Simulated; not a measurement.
Th III, 88 electrons, occupied as [Rn] 5f1 6d0.5 7s0.5 (fractional occupations, a model configuration). All-electron calculation, Dirac Kohn-Sham, BLYP, spin-unpolarised, spherical densities, finite nucleus; open shells fill j = l - 1/2 first; Fermi nuclear charge, rms radius 5.7848 fm. Program: a radial shooting solver on a logarithmic mesh with Libxc functionals.

Spin-orbit splittings of the eigenvalues, e(l+1/2) - e(l-1/2), with zeta = 2 splitting/(2l+1) and mean radii in bohr:

| shell | occ. | splitting (eV) | zeta (eV) | <r> j=l-1/2 | <r> j=l+1/2 |
|---|---|---|---|---|---|
| 2p | 6 | 3433 | 2289 | 0.04745 | 0.05741 |
| 3p | 6 | 786.3 | 524.2 | 0.1430 | 0.1610 |
| 3d | 10 | 161.4 | 64.57 | 0.1390 | 0.1443 |
| 4p | 6 | 202.7 | 135.1 | 0.3303 | 0.3664 |
| 4d | 10 | 37.49 | 15.00 | 0.3643 | 0.3753 |
| 4f | 14 | 9.555 | 2.730 | 0.3677 | 0.3732 |
| 5p | 6 | 46.40 | 30.93 | 0.7292 | 0.8089 |
| 5d | 10 | 6.784 | 2.714 | 0.9171 | 0.9461 |
| 5f | 1 | 0.6000 | 0.1714 | 1.636 | 1.684 |
| 6p | 6 | 7.571 | 5.048 | 1.739 | 1.964 |
| 6d | 0.5 | 0.5959 | 0.2383 | 2.820 | 2.922 |

The run behind this needed 0.15 s of wall time on one thread (processor not recorded).
